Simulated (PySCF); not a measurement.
Al2(mu-NH2)2(F)4 (Al₂F₄H₄N₂), SMILES [NH2][Al]([F])[F].[NH2][Al]([F])[F] (of the two monomers; the molecule is their bridged dimer), neutral, multiplicity 1.

Geometry: B3LYP-D3(BJ)/def2-SVP. The isomer is the one that the SMILES or the coordinates give; other isomers of the formula were not compared. One conformer was computed; it need not be the lowest.

Computed with TDA-ωB97X/def2-SVPD run with PySCF.

Vertical excitations. Isolated molecule, no solvent. State labels are in the subgroup D2h.

### Question
Give excitation energies, oscillator strengths and character. (Estimate from the structure and the level; the computed values follow.)

### Answer

| state | symmetry | energy (eV) | λ (nm) | f | main pairs |
|---|---|---|---|---|---|
| S1 | B2g | 8.75 | 142 | 0.000 | HOMO→LUMO 79 % |
| S2 | B1u | 9.29 | 133 | 0.330 | HOMO−1→LUMO 68 %, HOMO→LUMO+2 19 % |
| S3 | Au | 9.83 | 126 | 0.000 | HOMO→LUMO+3 75 % |
| S4 | B3g | 10.03 | 124 | 0.000 | HOMO−2→LUMO 60 %, HOMO−3→LUMO+1 14 % |
| S5 | B2u | 10.06 | 123 | 0.044 | HOMO−3→LUMO 64 %, HOMO−2→LUMO+1 14 % |
| S6 | B1g | 10.15 | 122 | 0.000 | HOMO−5→LUMO 62 %, HOMO−6→LUMO+1 15 % |
| T1 | B2g | 8.46 | 147 | 0 | HOMO→LUMO 73 % |
| T2 | B1u | 8.79 | 141 | 0 | HOMO−1→LUMO 59 %, HOMO→LUMO+2 24 % |
Triplets are in the Tamm–Dancoff approximation.
